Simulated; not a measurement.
Program: an electronic-structure code.

Input:

```yaml
crystal:
  periodic: [false, false, false]
  atoms:
    - { symbol: B, position_ang: [-0.416057, 1.249486, -0.03389] }
    - { symbol: Si, position_ang: [0.334308, -0.504177, -0.171349] }
    - { symbol: Cl, position_ang: [1.446704, -1.10489, 1.481267] }
    - { symbol: Cl, position_ang: [-1.016278, -1.985103, -0.730091] }
    - { symbol: H, position_ang: [-0.348678, 2.344683, -0.545937] }
basis:
  gaussian: { orbitals: def2-SVP }
hamiltonian:
  xc: pbe
  dispersion: d4
neb:
  order_check: false
  images: 5
  f_tol: 0.05
  max_iterations: 8
  initial_path: idpp
  optimiser: lbfgs
  climbing: immediate
  final_atoms:
    - { symbol: B, position_ang: [-0.02861436, 1.23481832, -0.45945983] }
    - { symbol: Si, position_ang: [-0.15633226, -0.4846167, 0.36776535] }
    - { symbol: Cl, position_ang: [1.5705882, -1.11063466, 1.34491796] }
    - { symbol: Cl, position_ang: [-0.89183074, -1.98993819, -0.86600854] }
    - { symbol: H, position_ang: [-0.49381183, 2.35037023, -0.38721493] }
  spring: -5.0
```

Run as:

```bash
$ dft run input.yaml --threads 1 --pin off --max-ram 2048MiB --backend cpu --events-out ev --progress --plain --runs-dir out
```

Question: Does this input run?

Answer: The input was rejected before any iteration.

```
Error: invalid value for `neb.spring`: must be finite and > 0; got -5 eV/Å²
```

Cost: the PBE-D4/def2-SVP path search behind this (5 atoms in its input) lasted 0.03 s of wall time on one thread of Arm Neoverse V1. The host was shared, and the program was a development build.
